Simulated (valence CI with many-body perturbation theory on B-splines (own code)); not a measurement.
Level structure of Md69+

Computed by valence CI with perturbative core correlation (CI+MBPT): four valence electrons over a frozen Dirac-Fock core [Ar] 3d10, radial functions for each j: 11 s, 11 p, 10 d, 8 f, 5 g, 2 h, with the one-electron correlation potential Σ1 (screened to all orders), the two-electron term Σ2, the three-electron term Σ3, Breit, model QED; selected single and double excitations, second order for the rest, scaled by the run's own slope (own B-spline code, finite nucleus).

No measured spectrum was set against this ion. As an estimate, large intervals hold to a few tenths of a per cent, small ones and those within an open d or f shell to about a per cent. Among the levels kept, up to 610 cm⁻¹ of a level comes from second order outside the variational space, and about a tenth of that is noise between levels of different J, which matters for small intervals.

Levels 46 to 90 of 171, with energies above the lowest level, (4s^2 4p1/2^2) J=0. "Leading %" is the weight of the configuration and term that name the level; weights of strongly mixed levels are sums over their largest components and can fall short. In the jj column 3d3/2^4 stands for four electrons in 3d with j = 3/2. Lifetimes count E1, E2, E3, M1 and M2 decay at the calculated energies, and are blank where another channel may lead or the interval is too uncertain; long ones can be off by a factor of two.

```csv
No.,Configuration,Term,J,E (eV),Leading %,Leading jj,Second component,Lifetime
46,4s 4p2 4d,3D,3,1482.6,26,4s 4p1/2 4p3/2 4d3/2 (98 %),20 % 4s 4p2 4d 1F,80.4 fs
47,4s 4p2 4d,3P,1,1483.8,20,4s 4p1/2 4p3/2 4d3/2 (99 %),17 % 4s 4p2 4d 3D,78.3 fs
48,4s 4p2 4d,3D,2,1485.8,30,4s 4p1/2 4p3/2 4d3/2 (95 %),18 % 4s 4p2 4d 5P,62.8 fs
49,4s 4p2 4d,3D,1,1487.3,38,4s 4p1/2 4p3/2 4d3/2 (99 %),20 % 4s 4p2 4d 5P,80.5 fs
50,4s 4p2 4d,3G,3,1487.5,31,4s 4p1/2 4p3/2 4d3/2 (98 %),18 % 4s 4p2 4d 3F,82.3 fs
51,4s 4p2 4d,3D,1,1507.5,39,4s 4p1/2 4p3/2 4d3/2 (98 %),25 % 4s 4p2 4d 1P,41.0 fs
52,4s 4p2 4d,3F,2,1510.3,32,4s 4p1/2 4p3/2 4d3/2 (90 %),18 % 4s 4p2 4d 1D,41.4 fs
53,4s 4p2 4d,3P,0,1511.9,69,4s 4p1/2 4p3/2 4d3/2 (84 %),15 % 4s 4p2 4d 1S,46.2 fs
54,4s 4p2 4d,5D,4,1547.4,46,4s 4p1/2 4p3/2 4d5/2 (100 %),34 % 4s 4p2 4d 5F,18.1 ps
55,4s 4p2 4d,3G,5,1563.7,63,4s 4p1/2 4p3/2 4d5/2 (99 %),36 % 4s 4p2 4d 5F,25.0 ps
56,4s 4p2 4d,3P,2,1564.6,35,4s 4p1/2 4p3/2 4d5/2 (98 %),17 % 4s 4p2 4d 5P,439 fs
57,4s 4p2 4d,3F,3,1573.0,41,4s 4p1/2 4p3/2 4d5/2 (98 %),25 % 4s 4p2 4d 5P,528 fs
58,4s2 4d2,3F,2,1576.5,58,4s^2 4d3/2^2 (85 %),24 % 4s2 4d2 1D,36.9 fs
59,4s 4p2 4d,3D,3,1579.6,62,4s 4p1/2 4p3/2 4d5/2 (98 %),9 % 4s 4p2 4d 5D,352 fs
60,4s 4p2 4d,3P,1,1581.2,35,4s 4p1/2 4p3/2 4d5/2 (97 %),28 % 4s 4p2 4d 3D,591 fs
61,4s 4p2 4d,3F,4,1583.5,39,4s 4p1/2 4p3/2 4d5/2 (96 %),38 % 4s 4p2 4d 1G,497 fs
62,4s 4p2 4d,1D,2,1585.6,34,4s 4p1/2 4p3/2 4d5/2 (89 %),15 % 4s 4p2 4d 3F,179 fs
63,4s 4p2 4d,3D,3,1590.3,42,4s 4p1/2 4p3/2 4d5/2 (98 %),26 % 4s 4p2 4d 3F,102 fs
64,4s2 4d2,3P,0,1591.4,57,4s^2 4d3/2^2 (89 %),32 % 4s2 4d2 1S,33.9 fs
65,4s 4p2 4d,3F,4,1593.2,57,4s 4p1/2 4p3/2 4d5/2 (94 %),26 % 4s 4p2 4d 3G,156 fs
66,4s 4p2 4d,3D,1,1594.9,38,4s 4p1/2 4p3/2 4d5/2 (96 %),25 % 4s 4p2 4d 1P,216 fs
67,4s 4p2 4d,3S,1,1604.3,29,4s 4p1/2 4p3/2 4d5/2 (97 %),15 % 4s 4p2 4d 3D,206 fs
68,4s 4p2 4d,3P,0,1604.9,50,4s 4p1/2 4p3/2 4d5/2 (94 %),42 % 4s 4p2 4d 1S,289 fs
69,4s 4p2 4d,3D,2,1606.3,40,4s 4p1/2 4p3/2 4d5/2 (95 %),25 % 4s 4p2 4d 1D,123 fs
70,4s 4p2 4d,1F,3,1608.1,45,4s 4p1/2 4p3/2 4d5/2 (95 %),26 % 4s 4p2 4d 3F,117 fs
71,4s 4p2 4d,3P,2,1610.8,43,4s 4p1/2 4p3/2 4d5/2 (96 %),17 % 4s 4p2 4d 3F,94.1 fs
72,4p3 4d,3D°,2,1655.6,29,4p1/2^2 4p3/2 4d3/2 (92 %),18 % 4p3 4d 3F°,273 fs
73,4p3 4d,3P°,0,1661.2,61,4p1/2^2 4p3/2 4d3/2 (93 %),22 % 4p3 4d 5D°,224 fs
74,4p3 4d,3D°,1,1665.3,34,4p1/2^2 4p3/2 4d3/2 (96 %),27 % 4p3 4d 3P°,184 fs
75,4p3 4d,3F°,3,1666.7,27,4p1/2^2 4p3/2 4d3/2 (96 %),21 % 4p3 4d 3G°,143 fs
76,4s2 4d2,3F,3,1668.2,60,4s^2 4d3/2 4d5/2 (60 %),17 % 4s2 4p 4f 3F,99.5 fs
77,4s2 4d2,1G,4,1670.1,44,4s^2 4d3/2 4d5/2 (55 %),22 % 4s2 4p 4f 3G,104 fs
78,4s2 4d2,3P,2,1676.5,31,4s^2 4d3/2 4d5/2 (64 %),19 % 4s2 4d2 1D,83.1 fs
79,4s2 4d2,3P,1,1682.7,93,4s^2 4d3/2 4d5/2 (93 %),,61.9 fs
80,4s2 4d2,3F,3,1684.6,34,4s^2 4p3/2 4f5/2 (62 %),28 % 4s2 4p 4f 3F,135 fs
81,4s2 4p 4f,3D,2,1687.9,34,4s^2 4p3/2 4f5/2 (69 %),32 % 4s2 4p 4f 3F,180 fs
82,4s2 4p 4f,3D,1,1688.8,97,4s^2 4p3/2 4f5/2 (97 %),,836 fs
83,4s2 4p 4f,3G,4,1698.1,34,4s^2 4p3/2 4f5/2 (48 %),26 % 4s2 4p 4f 3F,159 fs
84,4s 4p 4d2,5G°,2,1706.6,54,4s 4p1/2 4d3/2^2 (96 %),34 % 4s 4p 4d2 3F°,216 fs
85,4s2 4p 4f,3G,5,1714.2,98,4s^2 4p3/2 4f7/2 (98 %),,1.44 ps
86,4s2 4p 4f,3D,3,1714.5,42,4s^2 4p3/2 4f7/2 (97 %),37 % 4s2 4p 4f 1F,1.54 ps
87,4s2 4p 4f,3F,4,1716.3,44,4s^2 4p3/2 4f7/2 (74 %),40 % 4s2 4p 4f 1G,675 fs
88,4s 4p 4d2,5G°,3,1721.3,24,4s 4p1/2 4d3/2^2 (97 %),24 % 4s 4p 4d2 3G°,210 fs
89,4s2 4p 4f,1D,2,1726.7,56,4s^2 4p3/2 4f7/2 (94 %),34 % 4s2 4p 4f 3D,1.23 ps
90,4s 4p 4d2,3P°,0,1736.4,48,4s 4p1/2 4d3/2^2 (93 %),43 % 4s 4p 4d2 5D°,71.3 fs
```

Time and hardware: the run behind this took 69 s of wall time on one thread of AMD EPYC 9R45 (Zen 5). The host was shared with other jobs, which can slow a run.
